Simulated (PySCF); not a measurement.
Field gradients at the hydrogen positions

C4H12NOPSi.
Geometry (PBE0-D3(BJ)/def2-SVP, Å), atoms numbered from 1 in this order:
```
atom  x, y, z in Å
C1    -2.271   -1.250    0.833
C2    -1.320   -0.348    1.086
P3    -0.115    0.282   -0.100
C4    -0.438   -0.534   -1.689
C5    -0.477    2.071   -0.350
O6     0.664    2.633   -0.903
N7     1.383    0.282    0.374
Si8    2.506   -0.888    0.902
H9    -2.943   -1.606    1.620
H10   -2.420   -1.679   -0.163
H11   -1.187    0.047    2.101
H12   -1.494   -0.468   -1.989
H13   -0.122   -1.586   -1.643
H14    0.183   -0.010   -2.430
H15   -1.340    2.208   -1.022
H16   -0.749    2.495    0.639
H17    1.407    2.152   -0.480
H18    2.840   -1.915   -0.147
H19    2.035   -1.664    2.102
H20    3.787   -0.219    1.283
```

Level: PBE0/pcSseg-1 (PySCF, non-relativistic); Q(2H) = 0.00286 b; rigid geometry, the same for H and D, with no vibrational averaging.

Task: Rank these positions by the coupling χzz of a deuteron there, largest first.
A. H16 (methylene hydrogen)
B. H10 (vinylic hydrogen)
C. H13 (methyl hydrogen)
D. H20 (Si–H hydrogen)
E. H17 (hydroxyl hydrogen)
F. H18 (Si–H hydrogen)

Result: E (250 kHz), B (202 kHz), C (198 kHz), A (180 kHz), D (93 kHz), F (89 kHz).

Task: Tabulate Vzz, the asymmetry η and χzz = 234.96 MHz × Q × Vzz for every hydrogen position.

Result: 
| atom | bonded to | bond length (Å) | Vzz (au) | η | χzz (kHz) |
| --- | --- | --- | --- | --- | --- |
| H9 | C1 | 1.094 | 0.3012 | 0.04 | 202 |
| H10 | C1 | 1.094 | 0.3005 | 0.05 | 202 |
| H11 | C2 | 1.097 | 0.2968 | 0.06 | 199 |
| H12 | C4 | 1.099 | 0.2949 | 0.00 | 198 |
| H13 | C4 | 1.099 | 0.2942 | 0.01 | 198 |
| H14 | C4 | 1.100 | 0.2901 | 0.01 | 195 |
| H15 | C5 | 1.103 | 0.2810 | 0.05 | 189 |
| H16 | C5 | 1.110 | 0.2674 | 0.06 | 180 |
| H17 | O6 | 0.981 | 0.3725 | 0.19 | 250 |
| H18 | Si8 | 1.506 | 0.1331 | 0.03 | 89 |
| H19 | Si8 | 1.505 | 0.1339 | 0.03 | 90 |
| H20 | Si8 | 1.495 | 0.1391 | 0.02 | 93 |

Task: Average by the element that carries the hydrogen.

Result: on C: 195 kHz over 8 positions, mean bond length 1.100 Å; on O: 250 kHz over 1 position, mean bond length 0.981 Å; on Si: 91 kHz over 3 positions, mean bond length 1.502 Å.

Task: How does χzz go with the bond length over the 8 C–H bonds?

Result: A straight-line fit has a slope of -14.5 kHz for each 0.01 Å, with a correlation coefficient of -0.98, over lengths from 1.094 to 1.110 Å. The longer bonds have the smaller couplings here.

Task: Give the 2H NMR doublet splittings at H13 for a magnetic field along the z, y and x axes of the gradient: 3χ/2, 3χ(1 + η)/4, 3χ(1 − η)/4.

Result: With |χ| = 197.7 kHz and η = 0.011: 297, 150 and 147 kHz, to first order and without motion.

The structure is a single PBE0-D3(BJ)/def2-SVP conformer in the gas phase; no vibrational or solvent corrections. With a basis this small, the couplings can be 20 % off.

These values come from a run that also computed NMR shieldings. Time: 31 s of wall time; peak memory 1.1 GiB. Hardware: Intel Xeon 6975P-C, one thread, on a shared host.
